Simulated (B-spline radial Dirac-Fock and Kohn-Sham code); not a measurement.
## M3 emission of Es⁵⁺

System: the Es⁵⁺ ion in the configuration [Rn] 5f8.

Model: independent-particle rates on relativistic LDA orbitals of the hole state (multipoles up to L = 3, Coulomb Auger matrix elements, transition energies from Dirac-Fock). Program: a radial atomic solver.

```csv
line,multipole,energy (eV),rate (s⁻¹),share (%)
M3-M4,E1,650.4,2.85e+11,0.0857
M3-M5,E1,898.7,7.29e+12,2.19
M3-N1,E1,3380.9,5.26e+13,15.8
M3-N2,E2,3576.2,1.95e+11,0.0587
M3-N3,E2,3929.7,1.67e+11,0.0502
M3-N4,E1,4236.6,2.41e+13,7.25
M3-N5,E1,4299.8,1.77e+14,53.3
M3-N6,E2,4705.6,5.12e+11,0.154
M3-N7,E2,4722.5,3.05e+12,0.918
M3-O1,E1,4831.8,1.41e+13,4.23
M3-O4,E1,5126.2,5.81e+12,1.75
M3-O5,E1,5139.8,4.39e+13,13.2
M3-P1,E1,5218.1,3.13e+12,0.942
M3-O7,E2,5274.5,1.78e+11,0.0537
```

The listed lines hold 100.0 % of the radiative rate. The radiative width is 0.219 eV in the length form and 0.218 eV in the velocity form; the two differ because the transition energies are not eigenvalue differences of the potential that gave the orbitals.

Values without a named source are computed, but for edge energies of neutral atoms, which are taken from tables.
